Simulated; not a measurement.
`CCSP` + `N[SiH2]OC=O` → `N[SiH2]OP` + `CCSC=O`  (formal exchange of groups at a P–S bond)

Gas-phase electronic energies from the program, PBE0-D4/def2-TZVP geometries. CCSD(T)/CBS is the MP2 limit (def2-TZVPP, def2-QZVPP) plus CCSD(T) − MP2 in def2-TZVPP, frozen cores. Each species was taken in one conformer, which may not be the lowest.

`CCSP`:

```xyz
11

C    -0.629   -0.870    1.538
C    -0.222    0.229    0.578
S     0.355   -0.530   -0.975
P     0.854    1.208   -2.051
H    -1.435   -1.479    1.122
H    -0.980   -0.436    2.477
H     0.212   -1.530    1.762
H     0.586    0.833    0.995
H    -1.064    0.886    0.357
H     0.198    0.896   -3.270
H     2.124    0.794   -2.533
```

`N[SiH2]OC=O`:

```xyz
10

N     0.228    1.099    1.668
Si    0.156   -0.228    0.614
O    -0.238    0.307   -0.959
C    -0.341   -0.587   -1.932
O    -0.179   -1.767   -1.795
H     1.015    1.725    1.676
H    -0.605    1.541    2.019
H    -0.929   -1.127    1.056
H     1.492   -0.852    0.544
H    -0.598   -0.111   -2.891
```

`N[SiH2]OP`:

```xyz
10

N     1.435   -0.394    1.073
Si    0.803   -0.440   -0.507
O    -0.523    0.517   -0.785
P    -1.992    0.343   -0.068
H     1.068   -0.977    1.805
H     1.925    0.406    1.437
H     1.812    0.088   -1.449
H     0.425   -1.850   -0.768
H    -2.144    1.661    0.456
H    -2.810    0.645   -1.194
```

`CCSC=O`:

Z-matrix (Å, degrees):
```
C
C 1 1.515
H 1 1.090 2 110.7
H 1 1.093 2 109.9 3 -119.3
H 1 1.091 2 111.3 3 120.8
S 2 1.807 1 113.3 3 -62.3
H 2 1.092 1 111.8 3 179.1
H 2 1.091 1 111.4 3 57.8
C 6 1.752 2 100.1 1 82.8
O 9 1.200 6 126.2 2 1.0
H 9 1.106 6 110.7 2 -179.4
```

```
             level  ΔE (kJ/mol)
SCS-MP2/def2-TZVPP         20.8
CCSD(T)/def2-TZVPP         23.0
```

Question: What does CCSD(T)/CBS give? (An estimate is asked.)

Answer: the program gave: +21.9 kJ/mol. The listed levels differ from it by -1.1, 1.1 kJ/mol.

Largest T1 diagnostic among the species: 0.015.

In def2-TZVPP, CCSD(T) changes the Hartree–Fock value by −7.7 kJ/mol (the triples alone add −1.8 kJ/mol) and MP2 changes it by −8.0 kJ/mol. From PBE to PBE0 (25 % exact exchange), in def2-TZVPP and without D4, ΔE moves by +5.4 kJ/mol.

CCSD(T)/CBS has its own doubt, a few kJ/mol and more with outer-core shells, so smaller differences from it don't rank the levels.

Wall times of runs on species here (10 to 11 atoms): PBE0-D4/def2-TZVPP single point (4 runs), 1.4 to 4.4 s each; MP2/def2-QZVPP single point (4 runs), 11 to 30 s each; PBE0-D4/def2-TZVP relaxation (4 runs), 14 to 50 s each; CCSD(T)/def2-TZVPP single point (4 runs), 30 s to 2.4 min each; PBE0-D4/def2-TZVP vibrational analysis (3 runs), 2 to 3.1 min each. They ran on 2 to 4 threads of various Arm Neoverse and Intel Xeon processors. The hosts were shared, and the program was a development build.
